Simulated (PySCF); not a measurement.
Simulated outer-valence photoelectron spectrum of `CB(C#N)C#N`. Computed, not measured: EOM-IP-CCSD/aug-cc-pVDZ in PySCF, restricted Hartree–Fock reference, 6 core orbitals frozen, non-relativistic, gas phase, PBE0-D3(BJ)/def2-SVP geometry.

Each root has a Gaussian of 0.6 eV full width with its one-hole share as area; cross sections and vibrations are left out, and the highest printed point is 100.

ionisation energy (eV), intensity and a bar:
```
     12.0          0 
     12.1          0 
     12.2          1 
     12.3          3 #
     12.4          6 ##
     12.5         13 ####
     12.6         22 #######
     12.7         35 ##########
     12.8         48 ##############
     12.9         60 ##################
     13.0         69 #####################
     13.1         76 #######################
     13.2         82 #########################
     13.3         87 ##########################
     13.4         93 ############################
     13.5         97 #############################
     13.6        100 ##############################
     13.7        100 ##############################
     13.8         95 ############################
     13.9         85 #########################
     14.0         70 #####################
     14.1         51 ###############
     14.2         34 ##########
     14.3         20 ######
     14.4         12 ####
     14.5         10 ###
     14.6         13 ####
     14.7         20 ######
     14.8         28 ########
     14.9         35 ##########
     15.0         39 ############
     15.1         41 ############
     15.2         41 ############
     15.3         41 ############
     15.4         40 ############
     15.5         36 ###########
     15.6         30 #########
     15.7         22 ######
     15.8         14 ####
     15.9          7 ##
     16.0          3 #
     16.1          1 
     16.2          0 
     16.3          0
```

Question: Where are the maxima, and how many lines lie under the curve?

Answer: 2 maxima, at 13.6 and 15.2 eV, from 8 lines. At this width some lines have no maximum of their own.

Question: List the lines with their holes.

Answer: 
```json
{"E (eV)": "12.88", "leading hole (HF orbital)": "HOMO-1", "area": "0.95", "Koopmans (eV)": "13.46"}
{"E (eV)": "13.12", "leading hole (HF orbital)": "HOMO-2", "area": "0.94", "Koopmans (eV)": "13.48"}
{"E (eV)": "13.45", "leading hole (HF orbital)": "HOMO", "area": "0.95", "Koopmans (eV)": "13.44"}
{"E (eV)": "13.55", "leading hole (HF orbital)": "HOMO-4", "area": "0.94", "Koopmans (eV)": "15.45"}
{"E (eV)": "13.87", "leading hole (HF orbital)": "HOMO-5", "area": "0.92", "Koopmans (eV)": "15.78"}
{"E (eV)": "13.91", "leading hole (HF orbital)": "HOMO-3", "area": "0.95", "Koopmans (eV)": "13.98"}
{"E (eV)": "14.96", "leading hole (HF orbital)": "HOMO-7", "area": "0.94", "Koopmans (eV)": "16.44"}
{"E (eV)": "15.46", "leading hole (HF orbital)": "HOMO-6", "area": "0.95", "Koopmans (eV)": "16.25"}
```

The widest gap, 1.05 eV, lies between 13.91 and 14.96 eV. Only orbitals with −ε under 21 eV, eight at most, were ionised, so the high end of the curve may lack lines.

On one thread, AMD EPYC 7R43 (x86_64), no GPU (shared host), this took 5.5 min of wall time and 2.9 GiB of memory at its peak.
